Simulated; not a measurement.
`CSC1O[SiH2]1` → `CC1(O)[SiH2]S1`  (isomerisation)

Program: an electronic-structure code. Geometries: PBE0-D4/def2-TZVP. ΔE: electronic, gas phase. CCSD(T)/CBS adds triple-zeta CCSD(T) − MP2 to the extrapolated MP2 energy (def2 sets, frozen cores). DFT in def2-TZVPP. B3LYP here is the variant with VWN-RPA as its local correlation; programs differ in this. Each species was taken in one conformer, which may not be the lowest.

```json
{"level": "B97M-V", "ΔE (kJ/mol)": "-47.4"}
{"level": "PBE0-D4", "ΔE (kJ/mol)": "-49.9"}
{"level": "CAM-B3LYP-D4", "ΔE (kJ/mol)": "-34.8"}
{"level": "B3LYP", "ΔE (kJ/mol)": "-34.5"}
```

Q: What does CCSD(T)/CBS give? (An estimate is asked.)

A: The calculation gave: -42.7 kJ/mol. The listed levels differ from it by -4.7, -7.2, 7.9, 8.2 kJ/mol.

Largest T1 diagnostic among the species: 0.014.

From BLYP to BHLYP (50 % exact exchange), in def2-TZVPP and without D4, ΔE moves by −6.1 kJ/mol. Leaving LDA and LC-ωPBE aside and taking each functional with its dispersion term where it has one, the values spread over 15.1 kJ/mol, from PBE0-D4 to CAM-B3LYP-D4. LDA lies −10.8 kJ/mol from PBE without D4. At CCSD(T), def2-SVP lies −20.9 kJ/mol from the extrapolated value and def2-TZVPP +1.0 kJ/mol.

CCSD(T)/CBS has its own doubt, a few kJ/mol and more with outer-core shells, so smaller differences from it don't rank the levels.

Wall-clock times of runs on species here (11 atoms): LC-wPBE/def2-TZVPP single point (2 runs), 2.5 s each; CCSD(T)/def2-SVP single point (2 runs), 4 to 4.1 s each; B97M-V/def2-TZVPP single point (2 runs), 8 to 10 s each; PBE0-D4/def2-TZVP vibrational analysis (2 runs), 2.3 to 2.9 min each. They ran on 4 threads of Arm Neoverse V2. The hosts were shared, so the times are rough. The program was a development build.
